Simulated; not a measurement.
```yaml
crystal:
  periodic: [false, false, false]
  atoms:
    - {symbol: P, position_ang: [-1.890752, 0.269432, -0.958685]}
    - {symbol: Si, position_ang: [-0.316086, -0.886020, 0.060487]}
    - {symbol: C, position_ang: [1.347031, 0.398478, 0.567305]}
    - {symbol: Cl, position_ang: [1.985583, 1.068745, -0.725040]}
    - {symbol: H, position_ang: [-1.259816, 0.709465, -1.516274]}
    - {symbol: H, position_ang: [-2.213332, 1.287332, 0.132968]}
    - {symbol: H, position_ang: [0.138602, -1.939472, -0.612732]}
    - {symbol: H, position_ang: [-0.711360, -1.605776, 1.423926]}
    - {symbol: Xx, position_ang: [0.906242, 1.045046, 1.140133]}
    - {symbol: H, position_ang: [2.022372, -0.448288, 0.920249]}
basis:
  gaussian: {orbitals: 6-31G, point_charges: [{charge: 0.50, position_ang: [5.921, 0.894, 0.568]}]}
hamiltonian: {xc: {name: HSE06}, dispersion: d3bj, pseudopotentials: {relativity: none}}
output: {forces: true}
```

```sh
$ dft run in.yaml --threads 2 --pin off --events-out ev --progress --plain --max-ram 4352MiB
```

Shortened log:

```
Error: YAML parse error: error: line 12 column 16: `Xx` is not an element symbol (H … Og, case-exact)
10 |     - {symbol: H, position_ang: [0.138602, -1.939472, -0.612732]}
11 |     - {symbol: H, position_ang: [-0.711360, -1.605776, 1.423926]}
12 |     - {symbol: Xx, position_ang: [0.906242, 1.045046, 1.140133]}
13 |     - {symbol: H, position_ang: [2.022372, -0.448288, 0.920249]}
14 | basis:
```

Problem. Something in this input is off. What?

Solution. An element symbol is wrong. The input was rejected before any iteration.

HSE06 is defined as in plane-wave codes.
